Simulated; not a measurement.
Saddle point of CH$_{4}$OSSi, closed shell (CH₄OSSi ([OH][C]([SiH3])[S]) → CH₄OSSi ([O][C]([SiH3])[SH]); bonds formed: H1–S5; bonds broken: H1–O2), PBE0-D4/def2-TZVP structure:

```
8
angstrom
H -1.3008 -0.8255 -1.8208
O 0.0278 -0.6471 -1.6147
C -0.4240 -0.2413 -0.5045
Si 0.7343 0.4010 0.8664
S -2.1089 -0.3541 -0.4762
H 1.7336 -0.6604 1.1314
H 1.3918 1.6196 0.3378
H -0.0539 0.7080 2.0805
```

Energies are electronic, without zero-point energy. Barriers and step energies count from the start structure reached by relaxing down the imaginary mode; all methods use the PBE0-D4 structures, on which another method's saddle can fall below an end. Basis: def2-TZVPP, with def2-QZVPP for the basis limit; cores frozen in the correlated methods. B3LYP uses VWN-RPA correlation. Extrapolation: Hartree–Fock as exp(−7.88 √X), correlation as X^−2.97.

| method | barrier (kJ/mol) | step energy (kJ/mol) |
| --- | --- | --- |
| SPW92 | 91.2 | 3.0 |
| PBE-D4 | 99.4 | -8.6 |
| BLYP-D4 | 108.7 | -12.2 |
| r2SCAN-D4 | 112.1 | -6.9 |
| B97M-V | 123.7 | -7.0 |
| PBE0-D4 | ? | -3.4 |
| B3LYP-D4 | 123.6 | -7.0 |
| r2SCAN0-D4 | 126.2 | -1.9 |
| BHLYP-D4 | 145.7 | -2.6 |
| CAM-B3LYP-D4 | 127.9 | -4.4 |
| wB97X-V | 126.7 | -6.5 |
| wB97M-V | ? | -1.2 |
| B2PLYP | ? | -3.7 |
| PBE-QIDH | 125.3 | 1.1 |
| RPA on PBE | 118.7 | -4.4 |
| HF | 178.1 | -6.2 |
| MP2 | 118.8 | 2.7 |
| CCSD | 137.3 | -1.9 |
| CCSD(T) | 125.6 | -0.9 |

(1) Fill in the withheld barriers. (Judge from chemistry; the value comes from the calculation.)

The T1 diagnostic stays at or below 0.022.

Results:

(1) By the calculation: PBE0-D4 118.4; B2PLYP 121.9; wB97M-V 126.7 kJ/mol. Each is the energy of the saddle less that of the start structure, by the same method.

For comparison, the barrier by CCSD(T) at an estimated basis limit (MP2 extrapolated from triple and quadruple zeta, plus CCSD(T) − MP2 in triple zeta) is 125.3 kJ/mol.

Labels in which every atom is bracketed show which atoms are joined, not bond orders.

For scale, one of the runs: CCSD(T)/def2-TZVPP, 202 basis functions, launched by `dft run in.yaml --threads 4 --pin off --events-out ev --progress --plain --max-ram 9574MiB`. Hardware: 4 CPU threads of an Arm Neoverse N1, shared host. Wall time 59 s; peak host memory 2.4 GiB.
